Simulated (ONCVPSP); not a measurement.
**Scattering properties, ONCV potential for thulium**

```
Element                 : thulium
Generator               : ONCVPSP 4.0.1
Type                    : optimised norm-conserving Vanderbilt (ONCV)
Functional              : PBEsol
Relativity              : scalar-relativistic
Frozen core             : [Kr] 4d10
Valence charge          : 23
Reference configuration : 4f12 5s2 5p6 5d1 6s2
Partial waves           : 5s+6s: rc 2.62 bohr, ncon 5, nbas 8, qcut 7.2 1/bohr, 2 projectors; 5p: rc 2.10 bohr, ncon 4, nbas 8, qcut 5.4 1/bohr, 1 projector; 5d: rc 2.60 bohr, ncon 4, nbas 8, qcut 5.3 1/bohr, 2 projectors, debl 1.6 Ha; 4f: rc 0.85 bohr, ncon 4, nbas 8, qcut 23.3 1/bohr, 2 projectors, debl 0.7 Ha
Local potential         : polynomial inside 0.70 bohr (lpopt 5, dvloc0 -1 Ha)
Core correction         : Teter function, fcfact 3.5, rcfact 1.65
```

The phase is arctan(r·R′/R) of the radial function R(r), unwrapped; energies in Ha, scanned from -4 to 5 Ha. A pole is an energy at which the radial function vanishes at the test radius. The pseudo phase is shifted by a multiple of π to meet the all-electron one at the reference energy, and phase errors are pseudo minus all-electron; the curves can meet again beyond the range given. Levels narrower than the energy grid can be missing from the lists of poles.

For each channel, where are the poles, and over which energies does the pseudopotential scatter like the atom?

```csv
channel,radius (bohr),reference energy (Ha),"poles, all-electron","poles, pseudo",unbroken range about the reference energy with phases within 0.05 rad,phase error 1 Ha above the reference energy (rad)
s,2.66,-0.17,"-2.09, 1.49","-2.09, 1.48, 4.73",below 2.7,-0.001
p,2.13,-1.12,"-0.72, 4.86","-0.73, 3.83",below 0.5,-0.009
d,2.64,-0.07,"0.41, 3.75","0.41, 3.76",the whole range,+0.000
f,0.86,-0.35,2.41,2.41,the whole range,-0.000
```

Note: ghosts flagged at negative energy: s at -525.8 eV, p at -242.6 eV; no localised positive-energy state flagged. A true bound ghost makes a file unfit for plane-wave use.

Phases in the d channel:

| E (Ha) | all-electron | pseudo |
| --- | --- | --- |
| -3.98 | 1.414 | 1.414 |
| -3.74 | 1.408 | 1.408 |
| -3.50 | 1.401 | 1.401 |
| -3.26 | 1.394 | 1.394 |
| -3.02 | 1.385 | 1.385 |
| -2.78 | 1.375 | 1.375 |
| -2.54 | 1.364 | 1.364 |
| -2.30 | 1.350 | 1.350 |
| -2.06 | 1.333 | 1.333 |
| -1.82 | 1.312 | 1.313 |
| -1.58 | 1.285 | 1.285 |
| -1.34 | 1.248 | 1.248 |
| -1.10 | 1.192 | 1.192 |
| -0.86 | 1.100 | 1.100 |
| -0.62 | 0.909 | 0.909 |
| -0.38 | 0.362 | 0.362 |
| -0.14 | -0.800 | -0.800 |
| 0.10 | -1.329 | -1.329 |
| 0.34 | -1.530 | -1.530 |
| 0.58 | -1.652 | -1.652 |
| 0.82 | -1.761 | -1.761 |
| 1.06 | -1.899 | -1.899 |
| 1.30 | -2.154 | -2.154 |
| 1.54 | -2.810 | -2.810 |
| 1.78 | -3.809 | -3.809 |
| 2.02 | -4.248 | -4.248 |
| 2.26 | -4.426 | -4.426 |
| 2.50 | -4.520 | -4.520 |
| 2.74 | -4.580 | -4.579 |
| 2.98 | -4.622 | -4.622 |
| 3.22 | -4.655 | -4.655 |
| 3.46 | -4.683 | -4.682 |
| 3.70 | -4.708 | -4.706 |
| 3.94 | -4.731 | -4.729 |
| 4.18 | -4.755 | -4.752 |
| 4.42 | -4.781 | -4.776 |
| 4.66 | -4.811 | -4.803 |
| 4.90 | -4.848 | -4.837 |

The ONCVPSP run behind this took 5.8 s of wall time on one thread (processor not recorded).
